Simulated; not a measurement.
Reactions of `C[S][SnH2][S]C`.

Gas-phase electronic energies from the program, PBE0-D4/def2-TZVP geometries. CCSD(T)/CBS is the MP2 limit (def2-TZVPP, def2-QZVPP) plus CCSD(T) − MP2 in def2-TZVPP, frozen cores. This one scheme is used for every species. DFT in def2-TZVPP. def2 core potentials past Kr. For Sn outer-core shells are correlated without core-valence functions, which leaves a few kJ/mol of doubt a bond. Each species was taken in one conformer, which may not be the lowest.

| reaction | PBE0-D4 (kJ/mol) | ωB97M-V (kJ/mol) | PBE-D4 (kJ/mol) |
| --- | --- | --- | --- |
| `C[S][SnH2][S]C` + `CO[SiH](O)S` → `C[O][SnH2][S]C` + `CS[SiH](O)S` | 85 | 88 | 77 |
| `C[S][SnH2][S]C` + CH₃OH → `C[O][SnH2][S]C` + CH₃SH | 51 | 42 | 47 |
| `C[S][SnH2][S]C` + `CC(=O)C=C(C)C` → `C[S][SnH2][CH3]` + `CS/C(C)=C/C(C)=O` | 59 | 60 | 54 |
| `C[S][SnH2][S]C` + CH₄ → `C[S][SnH2][CH3]` + CH₃SH | 86 | 81 | 87 |
| `C[S][SnH2][S]C` → `[CH3][Sn]([CH3])([SH])[SH]` | -97 | -102 | -95 |
| `C[S][SnH2][S]C` + H₂ → `C[S][SnH3]` + CH₃SH | 44 | 40 | 49 |
| `C[S][SnH2][S]C` → `C[S][Sn][S]C` + H₂ | 3 | 7 | -20 |
| `C[S][SnH2][S]C` + HCl → `C[S][SnH2][Cl]` + CH₃SH | -34 | -39 | -31 |
| `C[S][SnH2][S]C` + `F[SiH2]Cl` → `C[S][SnH3]` + `CS[SiH](F)Cl` | -8 | -8 | -7 |
| `C[S][SnH2][S]C` + ethane → `C[S][SnH3]` + `CCSC` | 104 | 101 | 105 |

Q: Give the CCSD(T)/CBS values in the same order. (An estimate is asked.)

A: the program gave: 87, 44, 62, 83, -110, 50, 1, -33, 2, 109 kJ/mol.

Largest T1 diagnostic: 0.016, for `C[S][Sn][S]C`.

Wall-clock times of runs on species here (2 to 18 atoms): PBE-D4/def2-TZVPP single point (20 runs), 0.1 to 11 s each on 2 to 4 threads, plus one NVIDIA H100 GPU for 6 of the runs; PBE0-D4/def2-TZVP vibrational analysis (13 runs), 0.15 s to 5.9 min each on 2 to 4 threads, plus one NVIDIA H100 GPU for one of the runs. They ran on various AMD EPYC, Arm Neoverse and Intel Xeon processors (where recorded). Some hosts and some GPUs were shared with other jobs. The program was a development build.
